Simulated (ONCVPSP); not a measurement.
# U (Z = 92), ONCV: configuration errors across variants

| Property | Result |
| --- | --- |
| Element | uranium |
| Generator | ONCVPSP 4.0.1 |
| Type | optimised norm-conserving Vanderbilt (ONCV) |
| Functional | PBE |
| Relativity | scalar-relativistic |
| Frozen core | [Xe] 4f14 5d10 |
| Valence charge | 14 |
| Reference configuration | 5f3 6s2 6p6 6d1 7s1.5 7p0.5 |
| Partial waves | 6s+7s: rc 2.35 bohr, ncon 4, nbas 8, qcut 4 1/bohr, 2 projectors; 6p+7p: rc 2.75 bohr, ncon 5, nbas 9, qcut 6.3 1/bohr, 2 projectors; 6d: rc 3.60 bohr, ncon 4, nbas 8, qcut 3.8 1/bohr, 2 projectors, debl 2.1 Ha; 5f: rc 1.40 bohr, ncon 4, nbas 8, qcut 8.5 1/bohr, 1 projector |
| Local potential | polynomial inside 0.90 bohr (lpopt 1, dvloc0 0 Ha) |
| Core correction | none |

All-electron excitation energies from the reference (eV): (1) 5f3 6s2 6p6 6d1 7s2 7p0 -1.567; (2) 5f3 6s2 6p6 6d1 7s1 7p0 5.140; (3) 5f3 6s2 6p6 6d1 7s0 7p0 17.188; (4) 5f4 6s2 6p6 6d0 7s1 7p0 4.532.

A true bound ghost makes a file unfit for plane-wave use even where its test errors are small: the radial tests pick states by their node count and pass the ghost by.

Errors AE − PS in meV (a dash: test not solved or not reliable):

| change | (1) | (2) | (3) | (4) | bound ghosts | GHOST(+) flags above zero |
| --- | --- | --- | --- | --- | --- | --- |
| base | +0.8 | -3.0 | -9.6 | -50 | s, p | d |
| local potential polynomial inside 0.90 bohr (lpopt 1, dvloc0 -1.5 Ha) | +0.8 | -3.0 | -9.5 | -50 | s, p | s, d |
| local potential polynomial inside 0.90 bohr (lpopt 1, dvloc0 -0.5 Ha) | +0.8 | -3.0 | -9.6 | -50 | s, p | d |
| local potential polynomial inside 0.90 bohr (lpopt 1, dvloc0 3 Ha) | +0.8 | -3.0 | -9.6 | -51 | s, p | d, f |
| local potential polynomial inside 0.90 bohr (lpopt 1, dvloc0 5.5 Ha) | +0.8 | -3.0 | -9.6 | -52 | s, p | d, f |
| local potential polynomial inside 0.90 bohr (lpopt 1, dvloc0 7.5 Ha) | +0.8 | -3.1 | -9.6 | -53 | s, p | d, f |
| local potential polynomial inside 0.90 bohr (lpopt 1, dvloc0 8.5 Ha) | +0.8 | -3.1 | -9.6 | -54 | s, p | d, f |

(1) Give the same row for: local potential polynomial inside 0.90 bohr (lpopt 1, dvloc0 2 Ha).

Results:

(1) +0.8, -3.0, -9.6, -51; bound ghosts: s, p; GHOST(+) flags above zero: d, f.

Timing: 8 timed runs behind this took 4.9 to 5.1 s of wall time each (median 5 s), on one thread (processor not recorded).
